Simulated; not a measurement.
Reactions of `O=C=NP`.

Isolated molecules relaxed with PBE0-D4/def2-TZVP; ΔE leaves out vibrations. CCSD(T)/CBS adds triple-zeta CCSD(T) − MP2 to the extrapolated MP2 energy (def2 sets, frozen cores). This one scheme is used for every species, atoms too. Functionals use def2-TZVPP. No spin–orbit coupling; open shells (•) take unrestricted orbitals. Spin–orbit coupling would lower the free atoms: a little for C, O. For As, Se outer-core shells are correlated without core-valence functions, so the limit isn't a true one: a few kJ/mol of doubt a bond, and 10 to 20 or more in all where bonds break to atoms. Scalar relativity is left out up to krypton. Each species was taken in one conformer, which may not be the lowest.

```tsv
reaction	MP2/CBS(def2) (kJ/mol)	LDA (SPW92) (kJ/mol)	revPBE-D4 (kJ/mol)	ωB97X-V (kJ/mol)
`O=C=NP` + `[NH2][ZnH]` → `P[NH][ZnH]` + `N=C=O`	5	5	2	3
`O=C=NP` → C• + 2 H• + N• + O• + P•	2413	2827	2400	2377
`O=C=NP` + `[CH3][ZnH]` → `[CH3][Zn][PH2]` + `N=C=O`	-71	-69	-67	-61
`O=C=NP` + `N=CF` → `F/C=N/P` + `N=C=O`	17	14	15	18
`O=C=NP` + H₂Se → `P[SeH]` + `N=C=O`	-30	-28	-34	-24
`O=C=NP` + `N[SiH3]` → `[SiH3]NP` + `N=C=O`	6	4	3	5
`O=C=NP` + `O[AsH2]` → `PO[AsH2]` + `N=C=O`	5	8	7	5
```

**Question.** Give the CCSD(T)/CBS values in the same order. (An estimate is asked.)

**Answer.** The calculation gave: 2, 2330, -72, 17, -29, 4, 3 kJ/mol.

Largest T1 diagnostic: 0.018, for `N=C=O`.

Wall times of runs on species here (3 to 9 atoms): revPBE-D4/def2-TZVPP single point (14 runs), 0.45 to 2.9 s each; PBE0-D4/def2-TZVP vibrational analysis (14 runs), 4.5 s to 2.2 min each. They ran on 2 to 4 threads of various AMD EPYC, Arm Neoverse and Intel Xeon processors (where recorded). Some hosts were shared with other jobs. The program was a development build.
